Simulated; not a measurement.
Cost and result for the atomization energy of C2H9AlAsF, SMILES `[CH3][Al-]([CH3])([F])[AsH3+]` (14 atoms, 13 bonds).

```xyz
14

C     1.207   -0.959    1.361
Al   -0.461   -0.556    0.421
C    -1.586    0.981    0.865
F    -1.233   -1.854   -0.308
As    0.533    0.264   -1.970
H     1.835   -0.070    1.486
H     0.999   -1.339    2.367
H     1.802   -1.722    0.851
H    -2.358    1.167    0.113
H    -1.001    1.900    0.981
H    -2.104    0.817    1.817
H    -0.437    0.581   -3.081
H     1.397   -0.691   -2.755
H     1.408    1.481   -2.148
```

Total charge 0; spin multiplicity 1. Correlated methods include outer-core shells of As, which these sets cover unevenly. Scalar relativity is left out up to krypton. The geometry is a stationary point of PBE0-D4/def2-TZVP. Program: an electronic-structure code. Hardware: A = 2 threads of a server CPU on a shared host; B = 2 threads of an AMD EPYC 7R13 on a shared host and a share of an NVIDIA H100 80 GB. Times are those of one run each, without the atoms' runs, and a repeat can differ threefold. Electronic energies, without spin–orbit coupling; frozen cores. CCSD(T)/CBS adds CCSD(T) − MP2 in def2-TZVPP to the MP2 limit, and its time is that of the two runs behind it. T1 = 0.011. With those shells the extrapolation isn't a true limit. HSE06 is the plane-wave form, built on full-range PBE exchange.

CCSD(T)/CBS is a level of theory with its own doubt, some kJ/mol a heavy atom from the limit and from the frozen cores, so smaller differences don't rank the functionals.

```tsv
level	functions	wall time	atomization (kJ/mol)	difference from CCSD(T)/CBS	per bond
LDA (SPW92)/def2-TZVPP [A]	309	3.4 s	5305.2	573.8	44.1
BLYP-D4/def2-TZVPP [A]	309	6 s	4703.5	-27.9	-2.1
PBE-D4/def2-TZVPP (with forces) [A]	309	6.5 s	4747.6	16.2	1.3
CCSD(T)/def2-SVP [B]	137	7.5 s	4470.8	-260.6	-20.0
MP2/def2-QZVPP [B]	600	11 s	4699.8	-31.6	-2.4
PBE0-D4/def2-TZVPP [A]	309	12 s	4694.1	-37.3	-2.9
BHLYP-D4/def2-TZVPP [A]	309	12 s	4630.1	-101.3	-7.8
CCSD(T)/def2-TZVPP [B]	309	13 s	4624.6	-106.8	-8.2
HSE06-D4/def2-TZVPP [A]	309	13 s	4694.5	-36.9	-2.8
r2SCANh-D4/def2-TZVPP [A]	309	17 s	4710.6	-20.8	-1.6
CCSD(T)/CBS(def2)	–	23 s	4731.4	0.0	0.0
B97M-V/def2-TZVPP [A]	309	24 s	4749.7	18.3	1.4
ωB97M-V/def2-TZVPP (with forces) [A]	309	35 s	4727.6	-3.8	-0.3
```

The D4 term adds +44.6 kJ/mol with B3LYP and +24.1 kJ/mol with PBE0; it sums over pairs of atoms, weighted by their polarisabilities, and B3LYP, whose exchange is more repulsive, gets the larger term. In def2-TZVPP, CCSD(T) changes the Hartree–Fock value by +1100.6 kJ/mol (the triples alone add +51.9 kJ/mol) and MP2 by +1112.5 kJ/mol; breaking electron pairs costs correlation energy, which Hartree–Fock lacks. At CCSD(T), def2-SVP lies −260.6 kJ/mol from the extrapolated value and def2-TZVPP −106.8 kJ/mol: correlation converges slowly with the basis, and small sets miss more of it in the bonded molecule than in its fragments.

B3LYP here is the variant with VWN-RPA as its local correlation; programs differ in this.
